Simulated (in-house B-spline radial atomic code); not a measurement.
Successive ionisation energies of einsteinium; each step leads to the configuration of the next row (after the last: [Ar] 3d7). Dirac energy differences include first-order Breit, QED and recoil terms. NIST's values go from ground level to ground level; the uncertainty of those that are theory runs from under 0.1 % in few-electron ions to several per cent in heavy many-electron ones. Computed with a B-spline radial code for spherical atoms: Dirac-Hartree-Fock, average of the configuration, finite nuclei.

```json
{"ion": "Es57+", "configuration": "[Kr] 4d6", "ionisation energy (eV)": "3649.1", "tabulated value (eV)": "3616", "tabulated kind": "tabulated theory", "computed minus tabulated (eV)": "33", "highest orbital": "4d5/2", "largest mean radius (bohr)": "0.28843"}
{"ion": "Es58+", "configuration": "[Kr] 4d5", "ionisation energy (eV)": "3731.5", "tabulated value (eV)": "3694", "tabulated kind": "tabulated theory", "computed minus tabulated (eV)": "37", "highest orbital": "4d5/2", "largest mean radius (bohr)": "0.2873"}
{"ion": "Es59+", "configuration": "[Kr] 4d4", "ionisation energy (eV)": "3814.5", "tabulated value (eV)": "3866", "tabulated kind": "tabulated theory", "computed minus tabulated (eV)": "-52", "highest orbital": "4d5/2", "largest mean radius (bohr)": "0.28619"}
{"ion": "Es60+", "configuration": "[Kr] 4d3", "ionisation energy (eV)": "?", "tabulated value (eV)": "?", "tabulated kind": "tabulated theory", "computed minus tabulated (eV)": "?", "highest orbital": "?", "largest mean radius (bohr)": "?"}
{"ion": "Es61+", "configuration": "[Kr] 4d2", "ionisation energy (eV)": "3982.3", "tabulated value (eV)": "4038", "tabulated kind": "tabulated theory", "computed minus tabulated (eV)": "-56", "highest orbital": "4d5/2", "largest mean radius (bohr)": "0.28397"}
{"ion": "Es62+", "configuration": "[Kr] 4d1", "ionisation energy (eV)": "4067.2", "tabulated value (eV)": "4120", "tabulated kind": "tabulated theory", "computed minus tabulated (eV)": "-53", "highest orbital": "4d5/2", "largest mean radius (bohr)": "0.28287"}
{"ion": "Es63+", "configuration": "[Ar] 3d10 4s2 4p6", "ionisation energy (eV)": "4608.7", "tabulated value (eV)": "4456", "tabulated kind": "tabulated theory", "computed minus tabulated (eV)": "153", "highest orbital": "4p3/2", "largest mean radius (bohr)": "0.28178"}
{"ion": "Es64+", "configuration": "[Ar] 3d10 4s2 4p5", "ionisation energy (eV)": "4693.3", "tabulated value (eV)": "4537", "tabulated kind": "tabulated theory", "computed minus tabulated (eV)": "156", "highest orbital": "4p3/2", "largest mean radius (bohr)": "0.28052"}
{"ion": "Es65+", "configuration": "[Ar] 3d10 4s2 4p4", "ionisation energy (eV)": "4778.3", "tabulated value (eV)": "4620", "tabulated kind": "tabulated theory", "computed minus tabulated (eV)": "158", "highest orbital": "4p3/2", "largest mean radius (bohr)": "0.27941"}
{"ion": "Es66+", "configuration": "[Ar] 3d10 4s2 4p3", "ionisation energy (eV)": "?", "tabulated value (eV)": "?", "tabulated kind": "tabulated theory", "computed minus tabulated (eV)": "?", "highest orbital": "?", "largest mean radius (bohr)": "?"}
{"ion": "Es67+", "configuration": "[Ar] 3d10 4s2 4p2", "ionisation energy (eV)": "4949.8", "tabulated value (eV)": "5260", "tabulated kind": "tabulated theory", "computed minus tabulated (eV)": "-310", "highest orbital": "4p3/2", "largest mean radius (bohr)": "0.27724"}
{"ion": "Es68+", "configuration": "[Ar] 3d10 4s2 4p1", "ionisation energy (eV)": "5036.3", "tabulated value (eV)": "5350", "tabulated kind": "tabulated theory", "computed minus tabulated (eV)": "-314", "highest orbital": "4p3/2", "largest mean radius (bohr)": "0.27617"}
{"ion": "Es69+", "configuration": "[Ar] 3d10 4s2", "ionisation energy (eV)": "5595.9", "tabulated value (eV)": "5600", "tabulated kind": "tabulated theory", "computed minus tabulated (eV)": "-4", "highest orbital": "4s1/2", "largest mean radius (bohr)": "0.25538"}
{"ion": "Es70+", "configuration": "[Ar] 3d10 4s1", "ionisation energy (eV)": "5690.8", "tabulated value (eV)": "5690", "tabulated kind": "tabulated theory", "computed minus tabulated (eV)": "1", "highest orbital": "4s1/2", "largest mean radius (bohr)": "0.25444"}
{"ion": "Es71+", "configuration": "[Ar] 3d10", "ionisation energy (eV)": "?", "tabulated value (eV)": "?", "tabulated kind": "tabulated theory", "computed minus tabulated (eV)": "?", "highest orbital": "?", "largest mean radius (bohr)": "?"}
{"ion": "Es72+", "configuration": "[Ar] 3d9", "ionisation energy (eV)": "9255.8", "tabulated value (eV)": "9140", "tabulated kind": "tabulated theory", "computed minus tabulated (eV)": "116", "highest orbital": "3d5/2", "largest mean radius (bohr)": "0.13784"}
{"ion": "Es73+", "configuration": "[Ar] 3d8", "ionisation energy (eV)": "9447.3", "tabulated value (eV)": "9330", "tabulated kind": "tabulated theory", "computed minus tabulated (eV)": "117", "highest orbital": "3d5/2", "largest mean radius (bohr)": "0.13725"}
```

(1) Fill in the row of Es60+.

(2) Fill in the row of Es66+.

(3) Fill in the row of Es71+.

(4) Where is the largest jump?

Where a p, d or f electron is removed, the computed value is a mean over both j, so it misses the tabulated one by a part of the spin-orbit splitting; averaging over terms and missing correlation add to the gap, relatively most at low charge.

## Answers

(1) ionisation energy (eV): 3898.1; tabulated value (eV): 3947; computed minus tabulated (eV): -49; highest orbital: 4d5/2; largest mean radius (bohr): 0.28507.

(2) ionisation energy (eV): 4863.8; tabulated value (eV): 4700; computed minus tabulated (eV): 164; highest orbital: 4p3/2; largest mean radius (bohr): 0.27832.

(3) ionisation energy (eV): 9066.0; tabulated value (eV): 8960; computed minus tabulated (eV): 106; highest orbital: 3d5/2; largest mean radius (bohr): 0.13843.

(4) From Es70+ to Es71+, by a factor of 1.59 (5690.8 to 9066 eV); the highest orbital goes from 4s1/2 to 3d5/2.

Run times: 18 timed runs behind this took 0.43 to 1.2 s of wall time each (median 0.67 s), on one thread (processor not recorded).
